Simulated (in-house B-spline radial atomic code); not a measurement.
## Mt⁸⁺: [Rn] 5f14 6d1

All numbers are computed (Dirac-Kohn-Sham PBEsol, spherical fractional occupations; Fermi nucleus of rms radius 6.01962 fm) with an all-electron radial atomic-structure program (B-spline basis), not measured.

Z_r = [3n² - l(l+1)]/(2<r>); Z_e = n√(-2ε); the last column is Slater's effective charge. Values are occupation-weighted means over j. An effective charge above Z reflects the relativistic contraction of the inner shells.

| shell | electrons | ε (eV) | <r> (bohr) | Z_r | Z_e | Slater |
| --- | --- | --- | --- | --- | --- | --- |
| 1s | 2 | -177840 | 0.01035 | 144.96 | 114.33 | 108.70 |
| 2s | 2 | -35736 | 0.04246 | 141.31 | 102.50 | 104.85 |
| 2p | 6 | -28591 | 0.04177 | 119.71 | 91.68 | 104.85 |
| 3s | 2 | -9572.9 | 0.1121 | 120.43 | 79.58 | 97.75 |
| 3p | 6 | -7621.5 | 0.1191 | 104.94 | 71.00 | 97.75 |
| 3d | 10 | -5910.4 | 0.112 | 93.77 | 62.53 | 87.85 |
| 4s | 2 | -2762.3 | 0.2408 | 99.69 | 56.99 | 81.25 |
| 4p | 6 | -2118.2 | 0.2646 | 86.94 | 49.91 | 81.25 |
| 4d | 10 | -1493.9 | 0.2772 | 75.75 | 41.91 | 69.85 |
| 4f | 14 | -971.76 | 0.2646 | 68.04 | 33.80 | 58.45 |
| 5s | 2 | -771.78 | 0.4791 | 78.27 | 37.66 | 51.35 |
| 5p | 6 | -555.47 | 0.5446 | 67.02 | 31.95 | 51.35 |
| 5d | 10 | -337.09 | 0.6259 | 55.12 | 24.89 | 37.85 |
| 6s | 2 | -216.98 | 0.9886 | 54.63 | 23.96 | 19.35 |
| 6p | 6 | -157.95 | 1.185 | 44.73 | 20.44 | 19.35 |
| 5f | 14 | -156.07 | 0.7672 | 41.06 | 16.93 | 26.45 |
| 6d | 1 | -100.42 | 1.519 | 33.58 | 16.30 | 9.00 |

The least bound orbital is 6d5/2 at -98.82 eV, and it is also the most diffuse (<r> = 1.542 bohr).

Spin-orbit splittings of the orbital energies (j = l + 1/2 above j = l - 1/2 when positive): 2p 9291 eV, 3p 2232 eV, 3d 394.8 eV, 4p 628.7 eV, 4d 104.5 eV, 4f 30.4 eV, 5p 176.1 eV, 5d 25.34 eV, 6p 36.59 eV, 5f 5.019 eV, 6d 4.02 eV.

For the 1s electron the small component carries 19.2 % of the norm, the zero-frequency Breit interaction raises the level by 947.8 eV, self-energy by 734.1 eV, and vacuum polarisation lowers it by 244.1 eV.

The density falls to 0.001 bohr⁻³ at 2.727 bohr; Σ<r²> = 33.649 bohr² gives, by the non-relativistic formula and without the paramagnetism of open shells, a Langevin diamagnetic susceptibility of -26.65×10⁻⁶ cm³/mol.

Run time: the run behind this took 2.6 s of wall time on one thread (processor not recorded).
